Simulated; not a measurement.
All-electron atom: Ac29+ in [Kr] 4d10 4f14 (the NIST ground configuration). Method: Dirac Kohn-Sham, LB94 model potential, spin-unpolarised, spherical densities, finite nucleus; Fermi nuclear charge, rms radius 5.6697 fm; computed with a radial shooting solver on a logarithmic mesh with Libxc functionals.

Normalised radial functions P(r) = r R(r) (large component), r in bohr:

r            4s1/2    4p1/2    4d3/2
0.0006368   0.1953   0.0287   0.0001
0.0007237   0.2134   0.0323   0.0001
0.000816    0.2316   0.0361   0.0001
0.00092     0.2510   0.0404   0.0001
0.001037    0.2716   0.0452   0.0001
0.001179    0.2948   0.0511   0.0002
0.001329    0.3176   0.0574   0.0002
0.001499    0.3415   0.0645   0.0003
0.00169     0.3662   0.0727   0.0004
0.001921    0.3931   0.0827   0.0006
0.002165    0.4187   0.0934   0.0007
0.002442    0.4441   0.1058   0.0010
0.002753    0.4689   0.1200   0.0013
0.003129    0.4939   0.1374   0.0017
0.003528    0.5151   0.1562   0.0022
0.003977    0.5333   0.1778   0.0030
0.004485    0.5472   0.2025   0.0039
0.005097    0.5559   0.2326   0.0053
0.005747    0.5566   0.2648   0.0070
0.006479    0.5484   0.3012   0.0094
0.007306    0.5295   0.3420   0.0125
0.008303    0.4953   0.3906   0.0169
0.009362    0.4481   0.4408   0.0225
0.01056     0.3846   0.4952   0.0300
0.0119      0.3035   0.5529   0.0397
0.01353     0.1968   0.6167   0.0535
0.01525     0.0784   0.6766   0.0706
0.0172     -0.0561   0.7336   0.0926
0.01939    -0.2029   0.7838   0.1208
0.02204    -0.3665   0.8245   0.1594
0.02484    -0.5176   0.8441   0.2052
0.02801    -0.6551   0.8388   0.2617
0.03158    -0.7656   0.8010   0.3303
0.0359     -0.8365   0.7167   0.4179
0.04047    -0.8426   0.5900   0.5134
0.04563    -0.7762   0.4137   0.6206
0.05145    -0.6286   0.1889   0.7361
0.05848    -0.3804  -0.0960   0.8614
0.06593    -0.0740  -0.3887   0.9714
0.07434     0.2786  -0.6812   1.0611
0.08382     0.6382  -0.9403   1.1149
0.09526     0.9718  -1.1367   1.1133
0.1074      1.1776  -1.2044   1.0380
0.1211      1.2260  -1.1267   0.8772
0.1365      1.0813  -0.8867   0.6238
0.1552      0.7064  -0.4592   0.2563
0.175       0.1809   0.0651  -0.1599
0.1973     -0.4425   0.6457  -0.6114
0.2224     -1.0681   1.2025  -1.0528
0.2528     -1.6237   1.6792  -1.4562
0.285      -1.9536   1.9496  -1.7241
0.3214     -2.0568   2.0189  -1.8539
0.3624     -1.9419   1.8969  -1.8368
0.4118     -1.6377   1.6068  -1.6725
0.4643     -1.2638   1.2543  -1.4175
0.5236     -0.8838   0.8930  -1.1117
0.5903     -0.5569   0.5764  -0.8023
0.6709     -0.3004   0.3212  -0.5124
0.7564     -0.1481   0.1642  -0.3030
0.8529     -0.0635   0.0736  -0.1599
0.9616     -0.0234   0.0285  -0.0743
1.093      -0.0066   0.0086  -0.0280
1.232      -0.0017   0.0023  -0.0095

4s1/2: eigenvalue -2013.4 eV, 3 radial nodes at r = 0.0164, 0.0677, 0.181 bohr, <r> = 0.335 bohr, 90 % of the charge inside 0.480 bohr. 4p1/2: eigenvalue -1868.9 eV, 2 radial nodes at r = 0.0561, 0.173 bohr, <r> = 0.333 bohr, 90 % of the charge inside 0.483 bohr. 4d3/2: eigenvalue -1438.3 eV, 1 radial node at r = 0.167 bohr, <r> = 0.364 bohr, 90 % of the charge inside 0.538 bohr.

Timing: the run behind this took 0.13 s (wall time) on one thread (processor not recorded).
